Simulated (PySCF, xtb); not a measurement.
2-ethenoxypropane (C5H10O), SMILES C=COC(C)C.

Geometry: B3LYP-D3(BJ)/def2-SVP. The values are those of a single conformer.

Method: IEF-PCM-PBE0/def2-SVP in PySCF.

The values are the electrostatic part of the solvation free energy, E(continuum) − E(gas) at the gas-phase geometry, in a cavity of scaled van der Waals radii (PySCF's table); cavitation and dispersion terms are not included. In vacuum the orbital gap is 7.36 eV. The dipole moment in vacuum is 1.84 D.

```tsv
solvent	ε	ΔG(elec) (kcal/mol)	dipole (D)	gap (eV)
water	78.36	-3.5	2.49	7.40
N,N-dimethylformamide	37.22	-3.4	2.47	7.40
diethylether	4.24	-2.3	2.24	7.38
```

For comparison, GFN2-xTB/ALPB(water) (xtb, at the GFN2-xTB geometry, all terms of that model) gives -1.5 kcal/mol.
